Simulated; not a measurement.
System: C3H9BO (charge 0, singlet). 
Geometry from a B3LYP-D3(BJ)/def2-TZVP optimisation:
```xyz
14

C      1.7105    -0.9616    -0.0297
O      0.9222     0.1514     0.3700
B     -0.3942     0.2818     0.0415
C     -1.1348    -0.8163    -0.8191
C     -1.1212     1.5735     0.5636
H      1.3128    -1.8943     0.3768
H      1.7565    -1.0442    -1.1180
H      2.7167    -0.8077     0.3567
H     -2.1815    -0.5736    -1.0038
H     -1.1018    -1.7949    -0.3275
H     -0.6486    -0.9554    -1.7909
H     -1.9841     1.3027     1.1819
H     -1.5321     2.1455    -0.2755
H     -0.4715     2.2292     1.1442
```

Computed values are from the program. Valence correlation only, unless marked. Open shells are spin-unrestricted. Spin-orbit coupling is left out. No relativistic terms. Basis-set limits of correlation are two-point, X^-3; Hartree-Fock from the larger set.

Problem. What is the T1 diagnostic at CCSD/cc-pVQZ?

Solution. 0.012.

Problem. What is the dipole moment at CCSD(T)/aug-cc-pVDZ?

Solution. 1.40 D.

Problem. What is the atomisation energy De at CCSD(T)/CBS(cc-pVTZ,cc-pVQZ)?

Solution. 5552.6 kJ/mol.

Problem. What is the total energy at CCSD(T)/CBS(cc-pVTZ,cc-pVQZ)?

Solution. -219.5888 Eh.
